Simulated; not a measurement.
Cu(PH3)(vinyl) (C2H6CuP). The state is a triplet with charge 0. Geometry r2SCAN-D4/def2-SVP; atoms count from 1.

```xyz
10

Cu    0.395   -0.113   -0.390
P     1.322   -0.626    1.496
H     1.823    0.441    2.292
H     2.484   -1.449    1.576
H     0.601   -1.296    2.532
C    -0.504    0.408   -1.952
C    -1.554    0.611   -1.018
H    -0.416    0.544   -3.038
H    -1.792    1.613   -0.621
H    -2.356   -0.134   -0.876
```

At PBE0-D4/def2-TZVP a singlet of charge 0 lies 2.29 eV below the triplet, each at its own geometry.

(1) Estimate the Mulliken populations from the PBE0/def2-TZVP orbitals of the program.

(2) Where does the spin sit?

(3) And the Mayer bond orders between bonded heavy atoms (over 0.3)?

Results:

(1) 
| atom | charge (e) | spin (α − β) | d electrons |
| --- | --- | --- | --- |
| Cu1 | -0.09 | 0.15 | 9.70 |
| P2 | 0.00 | 0.03 | – |
| H3 | 0.11 | 0.00 | – |
| H4 | 0.11 | 0.01 | – |
| H5 | 0.11 | 0.02 | – |
| C6 | -0.23 | 1.22 | – |
| C7 | -0.41 | 0.46 | – |
| H8 | 0.14 | 0.03 | – |
| H9 | 0.12 | 0.04 | – |
| H10 | 0.12 | 0.04 | – |
Mulliken values and Mayer orders depend strongly on the basis.

(2) Summed by element: Cu 0.15, P 0.03, H 0.15, C 1.67, of 2 unpaired in all. Largest on single atoms: C6 1.22, C7 0.46, Cu1 0.15.

(3) Cu1–P2 0.86 (2.16 Å); Cu1–C6 0.69 (1.88 Å); Cu1–C7 0.46 (2.17 Å); C6–C7 1.17 (1.42 Å).
